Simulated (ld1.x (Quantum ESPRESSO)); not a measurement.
Pseudopotential generation for nitrogen: PAW, PW91, non-relativistic.

nitrogen (N), PAW, made with ld1.x (Quantum ESPRESSO) 7.5 (PW91, non-relativistic). Core [He], reference 2s2 2p3. Waves: 2s (bound): rcut 0.80, rcutus 1.00 bohr; 2s channel at -0.45 Ry: rcut 0.80, rcutus 1.00 bohr; 2p (bound): rcut 1.00, rcutus 1.25 bohr; 2p channel at 0.05 Ry: rcut 1.00, rcutus 1.25 bohr; 3d channel at -0.2 Ry: rcut 1.10, rcutus 1.20 bohr; 3d channel at 0.45 Ry: rcut 1.10, rcutus 1.20 bohr. Local part: all-electron potential smoothed inside 0.95 bohr (lloc = -1). Core correction: Bessel-smoothed model core inside 0.70 bohr. Augmentation charge: BESSEL, radius 0.90 bohr.

All-electron outer shells of the reference configuration (PW91, non-relativistic, ld1.x):

```csv
shell,level (eV),outermost node (bohr),outermost maximum (bohr)
2s,-18.60,0.32,1.02
2p,-7.16,–,0.97
```

Question: Does the generator finish with these settings?

Answer: Yes, a potential is produced and its reference levels are reproduced.

Question: Is the overlap operator S = 1 + Σ q|β⟩⟨β| positive definite (Bessel basis up to 400 Ry)?

Answer: No: its lowest eigenvalue is -5.248, in the d channel, so the generalised eigenproblem breaks down once the basis is large enough.

Question: Tests: 2s2 2p2; 2s2 2p1; 2s2 2p0; 2s0 2p5; 2s2 2p3.3; 2s1 2p3; 2s1 2p4. Which has the largest error in its energy relative to the reference configuration, and how large is it?

Answer: 2s2 2p0, with -3.8 meV (all-electron minus pseudo) on +89.83 eV.

The ghost test of this file was not conclusive. Its overlap operator is not positive definite in a basis up to 400 Ry (lowest eigenvalue d -5.25), so the file is unfit for use: the generalised eigenproblem breaks down once the basis is large enough, and its test numbers describe a broken file.

The run behind this needed 1 s (wall time) on one thread (processor not recorded).
